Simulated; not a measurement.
Consider the substitution at a C–C bond: `CCCC(O)CCC` + HCl → `CCCl` + `CCCC(C)O`.

Program: an electronic-structure code. Geometries: PBE0-D4/def2-TZVP. ΔE: electronic, gas phase. CCSD(T)/CBS is the MP2 limit (def2-TZVPP, def2-QZVPP) plus CCSD(T) − MP2 in def2-TZVPP, frozen cores. This one scheme is used for every species. DFT in def2-TZVPP. One conformer a species, not always the lowest.

Problem. Is it downhill or uphill in electronic energy at CCSD(T)/CBS, and by how much? (An estimate is asked.)

Solution. Computed: Uphill: ΔE = +14.6 kJ/mol.

Problem. What do these levels give: r2SCAN-D4, B97M-V, B2PLYP, BLYP, r2SCAN, CCSD/def2-TZVPP? (An estimate is asked.)

Solution. Computed: r2SCAN-D4 10.1, B97M-V 12.5, B2PLYP 6.8, BLYP -3.3, r2SCAN 7.8, CCSD/def2-TZVPP 17.4 kJ/mol.

Largest T1 diagnostic among the species: 0.009.

From PBE to PBE0 (25 % exact exchange), in def2-TZVPP and without D4, ΔE moves by +3.2 kJ/mol. At CCSD(T), def2-SVP lies +15.4 kJ/mol from the extrapolated value and def2-TZVPP +3.6 kJ/mol.

Wall times of runs on species here (2 to 8 atoms): CCSD(T)/def2-QZVPP single point, 0.95 s; PBE0-D4/def2-TZVP vibrational analysis (2 runs), 1.5 to 66 s each. They ran on 2 threads of Arm Neoverse V1 (where recorded). Some hosts were shared, so the times are rough. The program was a development build.
